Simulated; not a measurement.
Values are calculated unless marked as measured or tabulated.
Species: Sb II. Configuration: [Kr] 4d10 5s2 5p1 5d1 (not the ground configuration). Code: a radial shooting solver on a logarithmic mesh with Libxc functionals. Model: Dirac Kohn-Sham, LDA (Slater exchange, Perdew-Wang correlation), spin-unpolarised, spherical densities, finite nucleus; open shells fill j = l - 1/2 first; Fermi nuclear charge, rms radius 4.6802 fm.

Unscreened Slater integrals over Kohn-Sham orbitals (cm^-1). Large and small components are both included. Empty in this configuration: 5p3/2.

| integral | value |
|---|---|
| F0(5d3/2,5d3/2) | 44451 |
| F2(5d3/2,5d3/2) | 23152 |
| F0(5d3/2,5p1/2) | 53974 |
| G1(5d3/2,5p1/2) | 22849 |
| F0(5d3/2,5s1/2) | 55496 |
| G2(5d3/2,5s1/2) | 12176 |
| F0(5d3/2,4d5/2) | 58530 |
| F2(5d3/2,4d5/2) | 8316.4 |
| G2(5d3/2,4d5/2) | 2088.0 |
| G4(5d3/2,4d5/2) | 1658.1 |
| F0(5d3/2,5p3/2) | 53577 |
| F2(5d3/2,5p3/2) | 23046 |
| G1(5d3/2,5p3/2) | 24360 |
| G3(5d3/2,5p3/2) | 14902 |
| F0(5p1/2,5p1/2) | 78876 |
| F0(5p1/2,5s1/2) | 85158 |
| G1(5p1/2,5s1/2) | 56689 |
| F0(5p1/2,4d5/2) | 98935 |
| G3(5p1/2,4d5/2) | 8687.1 |
| F0(5p1/2,5p3/2) | 77358 |
| G2(5p1/2,5p3/2) | 41302 |
| F0(5s1/2,5s1/2) | 93620 |
| F0(5s1/2,4d5/2) | 114460 |
| G2(5s1/2,4d5/2) | 15578 |
| F0(5s1/2,5p3/2) | 83164 |
| G1(5s1/2,5p3/2) | 53662 |
| F0(4d5/2,4d5/2) | 192270 |
| F2(4d5/2,4d5/2) | 96490 |
| F4(4d5/2,4d5/2) | 63607 |
| F0(4d5/2,5p3/2) | 95626 |
| F2(4d5/2,5p3/2) | 25632 |
| G1(4d5/2,5p3/2) | 8552.8 |
| G3(4d5/2,5p3/2) | 7673.7 |
| F0(5p3/2,5p3/2) | 75946 |
| F2(5p3/2,5p3/2) | 40702 |

The run behind this took 0.18 s (wall time) on one thread of Intel Xeon Platinum 8488C. The host was shared, so the time is rough.
